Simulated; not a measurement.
Exchange energies: the exact (Fock) value of the Kohn-Sham orbitals and density-functional approximations, as 100 (|E| - |E exact|)/|E exact|, negative where the magnitude is too small. Species: Mc [Rn] 5f14 6d10 7s2 7p3; Fr4+ [Hg] 6p3; Mo [Kr] 4d5 5s1. Method: non-relativistic Kohn-Sham, exchange-only PBE, spin-polarised, spherical densities, point nucleus; computed with a radial shooting solver on a logarithmic mesh with Libxc functionals. Every spin shell is full or empty, so the densities are truly spherical. Functionals are evaluated on that one density, not self-consistently.

functional,Mc,Fr4+,Mo
exact (hartree),-620.386,-393.230,-119.742
LDA,-3.26,-3.71,-5.17
B88,+0.01,+0.02,+0.08
PBE,-0.36,-0.38,-0.39
SOGGA,-1.59,-1.79,-2.38
APBE,+0.14,+0.19,+0.40
revTPSS,-0.90,-0.93,-0.83
SCAN,-0.08,+0.01,+0.25
MVS,-0.01,+0.04,+0.07

Cost: 3 timed runs behind this took 0.14 to 0.26 s of wall time each, on one thread (processor not recorded).
